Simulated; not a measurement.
The seaborgium ion Sg2.375+, configuration [Rn] 5f14 6d(up 2.625, down 0) 7s1 (fractional occupations, a model configuration).

Method: scalar-relativistic Kohn-Sham, LDA (Slater exchange, Perdew-Wang correlation), spin-polarised, spherical densities, finite nucleus; open shells are filled with parallel spins first (spin-orbit coupling, left out, can overturn this in heavy ions); Fermi nuclear charge, rms radius 5.97 fm (estimated from 0.836 A^(1/3) + 0.57 fm); computed with a radial shooting solver on a logarithmic mesh with Libxc functionals.

Energy parts (hartree):
part                        energy
total                  -40434.0952
kinetic                 51202.1030
electron-nucleus      -105628.5643
Hartree                 14587.0481
exchange-correlation     -594.6820

Orbitals (lengths in bohr, moments of r in powers of bohr):
orbital   occ.  eigenvalue (hartree)      <r>
1s up        1             -6085.862  0.01088
1s down      1             -6085.861  0.01088
2s up        1             -1207.017  0.04561
2s down      1             -1207.014  0.04561
2p up        3             -941.5186  0.04466
2p down      3             -941.5162  0.04466
3s up        1             -318.7834   0.1184
3s down      1             -318.7822   0.1184
3p up        3             -247.2957   0.1263
3p down      3             -247.2944   0.1263
3d up        5             -198.5411   0.1160
3d down      5             -198.5392   0.1160
4s up        1             -88.50327   0.2532
4s down      1             -88.50096   0.2532
4p up        3             -65.30355   0.2798
4p down      3             -65.30122   0.2798
4d up        5             -46.73753   0.2888
4d down      5             -46.73489   0.2888
4f up        7             -28.69564   0.2763
4f down      7             -28.69319   0.2763
5s up        1             -22.10779   0.5056
5s down      1             -22.10298   0.5056
5p up        3             -14.49624   0.5792
5p down      3             -14.49157   0.5792
5d up        5              -7.92987   0.6617
5d down      5              -7.92433   0.6615
6s up        1              -4.17869    1.081
6s down      1              -4.15284    1.076
6p up        3              -2.33022    1.363
6p down      3              -2.28151    1.351
5f up        7              -1.93009   0.8631
5f down      7              -1.91574   0.8576
7s up        1              -0.96487    2.578
6d up    2.625              -0.92238    2.010
7s down      0              -0.88259    2.623
6d down      0              -0.84418    2.005

The highest occupied level is 6d up at -25.099 eV. The electron density at the nucleus is 2.33e+07 e/bohr^3 (large components only). The spin density at the nucleus is 978 e/bohr^3 (1s 3, 2s -2, 3s 1, 4s 1, 5s 0, 6s -71, 7s 1046). Spin moment in Bohr magnetons: 3.625. The density falls to 0.001 e/bohr^3 at r = 3.95 bohr.

The calculation behind this needed 0.36 s of wall time on one thread (processor not recorded).
